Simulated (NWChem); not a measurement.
|  | SMILES | formula | geometry optimised at |
|---|---|---|---|
| A | ClB | BH2Cl | PBE0/def2-SVP |
| B | [AlH2][Cl] | AlH2Cl | PBE0/def2-SVP |
| C | [Ga]([OH])([NH2])[F] | GaNH3OF | PBE0/def2-SVP |
| D | [NH2][Al]([OH])[F] | AlNH3OF | PBE0/def2-SVP |

Q: Rank by static isotropic polarisability, lowest first, as NWChem gives it at PBE0/def2-SVPD. Flexible species stand in one conformer each, which need not be the lowest.

A: A (29.8 bohr³), D (35.4 bohr³), C (38.2 bohr³), B (42.3 bohr³)
